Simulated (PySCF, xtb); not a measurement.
Ga2(mu-NMe2)2(H)4 (C₄H₁₆Ga₂N₂), SMILES C[N](C)[GaH2].C[N](C)[GaH2] (of the two monomers; the molecule is their bridged dimer), neutral, multiplicity 1.

xtb 6.7.1 with GFN2-xTB at its own geometry gives an orbital gap of 6.46 eV and a dipole moment of 0.53 D.

Geometry: r2SCAN-D4/def2-SVP. The isomer is the one that the SMILES or the coordinates give; other isomers of the formula were not compared.

Problem. What does ωB97X/def2-SVP in PySCF give? (An estimate is asked for; the answer gives what the named calculation found.)

Solution. gap 11.55 eV (levels -9.49 and 2.05 eV), dipole 0.58 D.
